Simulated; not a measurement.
Geometry (Å), basis 6-31G*:
```xyz
4

O     -1.61669     0.89697     0.03358
S     -1.00745    -0.44291     0.01745
S      1.00465    -0.44909    -0.02049
O      1.62228     0.88703    -0.02750
```

Output of a run of the program:

```
Functional definition: HF
integrals: 0.04 GiB planned
590 factors; integrals over basis functions are off by at most 9.4e-4 eV
mean field: 0.19 GiB planned
mean field evaluation 1: about -25696.6654 eV, gradient 5.3e1 eV
mean field evaluation 2: about -25697.3106 eV, gradient 5.4e1 eV
mean field evaluation 4: about -25703.1502 eV, gradient 4.2e0 eV
mean field evaluation 8: about -25703.2560 eV, gradient 2.9e-1 eV
mean field evaluation 16: about -25703.2564 eV, gradient 3.4e-6 eV
mean field evaluation 32: about -25698.2658 eV, gradient 2.3e-1 eV
mean field -25703.25644072 eV, -944.5772519034 hartree, gradient 3.4e-6 eV, S^2 0.000000; 0 other end points of the search recorded, 0 dependent functions left out; unrestricted orbitals would lower it
unrestricted determinant -25704.54396719 eV, -944.6245676285 hartree, S^2 0.9260
12 core orbitals not correlated
reference -25703.25644072 eV, -944.5772519034 hartree; 12, 12 occupied and 44, 44 virtual orbitals, 590 factors
second order -18.26693535 eV of doubles, -0.00000000 eV of singles
coupled cluster: 0.11 GiB planned
cycle   1  -17.00088640 eV  change     1.3e0 eV  update   2.1e-1
cycle   2  -17.84870246 eV  change   -8.5e-1 eV  update   1.3e-1
cycle   3  -18.10749572 eV  change   -2.6e-1 eV  update   3.5e-2
cycle   4  -18.09208304 eV  change    1.5e-2 eV  update   1.2e-2
cycle   5  -18.08867783 eV  change    3.4e-3 eV  update   4.6e-3
cycle   6  -18.09001374 eV  change   -1.3e-3 eV  update   1.5e-3
cycle   7  -18.08893391 eV  change    1.1e-3 eV  update   6.1e-4
cycle   8  -18.08860033 eV  change    3.3e-4 eV  update   2.7e-4
cycle   9  -18.08877999 eV  change   -1.8e-4 eV  update   9.5e-5
cycle  10  -18.08881845 eV  change   -3.8e-5 eV  update   4.0e-5
cycle  11  -18.08878963 eV  change    2.9e-5 eV  update   1.4e-5
coupled cluster: 0.11 GiB planned
perturbative correction -0.98481884 eV, -0.0361914247 hartree
Total energy: -25722.33004918 eV, -945.2781940858 hartree
```

Question: Write an input that produces this run.

Answer: This is not unique; one that fits is 
Input:
```yaml
crystal:
  periodic: [false, false, false]
  atoms:
    - {symbol: O, position_ang: [-1.61668830, 0.89696804, 0.03358388]}
    - {symbol: S, position_ang: [-1.00744960, -0.44291150, 0.01744965]}
    - {symbol: S, position_ang: [1.00465473, -0.44908648, -0.02049389]}
    - {symbol: O, position_ang: [1.62227805, 0.88702792, -0.02749539]}
basis:
  gaussian:
    orbitals: 6-31G*
magnetization: {spin_polarized: false}
correlation: {method: ccsd_t, electrons: outside_noble_gas}
```
